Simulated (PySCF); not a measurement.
PySCF input:

```python
from pyscf import gto, scf, dft

mol = gto.M(
    atom='''
    F     1.72715667   -0.68083241    0.03696662
    S     0.19289089    0.32406552    0.04439435
    F    -1.42173473    1.19395524    0.03332705
    F    -0.64833907   -1.08923931   -0.14921696
    ''',
    basis='def2-tzvpd',
    charge=-1,
    spin=0,
    verbose=4,
)

mf = dft.RKS(mol, xc='mn15').density_fit(auxbasis='def2-universal-jkfit')
mf.grids.level = 4
mf.conv_tol = 1e-9
mf.max_cycle = 100
mf.max_memory = 1500
mf.kernel()
if not mf.converged:
    mf = mf.newton()
    mf.kernel(mf.make_rdm1())
mf.analyze()
```

### Question
Which total energy does the run end on?

### Answer
-697.55127 Eh (MN15/def2-TZVPD).
